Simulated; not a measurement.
`[GaH2][N]1BC1` + dimethylamine → `C[N](C)[GaH2]` + `B1CN1` at 700 K and 1 bar (ligand exchange at a Ga–N bond).

Calculated with an electronic-structure code (gas phase, PBE0-D4/def2-TZVP geometries, no zero-point term in ΔE). CCSD(T)/CBS adds triple-zeta CCSD(T) − MP2 to the extrapolated MP2 energy (def2 sets, frozen cores). This one scheme is used for every species. For Ga outer-core shells are correlated without core-valence functions, which leaves a few kJ/mol of doubt a bond. Scalar relativity is left out up to krypton.

| species | CCSD(T)/CBS energy (Eh) | H − E (kJ/mol) | S (J/(mol·K)) |
| --- | --- | --- | --- |
| `[GaH2][N]1BC1` | -2044.47092 | 218.1 | 420.9 |
| `CNC` | -135.00321 | 296.9 | 352.4 |
| `C[N](C)[GaH2]` | -2059.55128 | 327.7 | 440.6 |
| `B1CN1` | -119.91915 | 185.9 | 321.1 |

H − E and S are ideal-gas, rigid-rotor, harmonic terms from PBE0-D4/def2-TZVP. 1 Eh = 2625.50 kJ/mol, R = 8.31446 J/(mol·K).

Task: By hand: ΔE, ΔH, ΔS and ΔG.

Result: ΔE = (-2059.55128) + (-119.91915) − (-2044.47092) − (-135.00321) = 0.00370 Eh = 9.7 kJ/mol. Δ(H − E) = 327.7 + 185.9 − 218.1 − 296.9 = -1.4, so ΔH = 8.3 kJ/mol. ΔS = 440.6 + 321.1 − 420.9 − 352.4 = -11.6 J/(mol·K). ΔG = 8.3 − 700 × (-11.6)/1000 = 16.4 kJ/mol.

Task: By hand: the equilibrium constant, and the temperature at which ΔG would vanish if ΔH and ΔS stayed fixed.

Result: log₁₀ K = −ΔG/(RT ln 10) = -1.2. ΔH and −TΔS have one sign here, so there is no such temperature.

TΔS isn't small against ΔH here. A doubt of 5 kJ/mol in ΔE shifts log₁₀ K by 0.4 here. These are equilibria of isolated gas molecules and say nothing of rates. Largest T1 diagnostic: 0.015 (customary marks: 0.02 for closed shells, 0.045 for open ones).

Wall times of runs on species here (7 to 12 atoms): PBE0-D4/def2-TZVP relaxation (4 runs), 7 to 68 s each; PBE0-D4/def2-TZVP vibrational analysis (4 runs), 29 s to 3.1 min each. They ran on 2 to 4 threads of Arm Neoverse V1 or Intel Xeon Platinum 8581C (where recorded). Some hosts were shared with other jobs. The program was a development build.
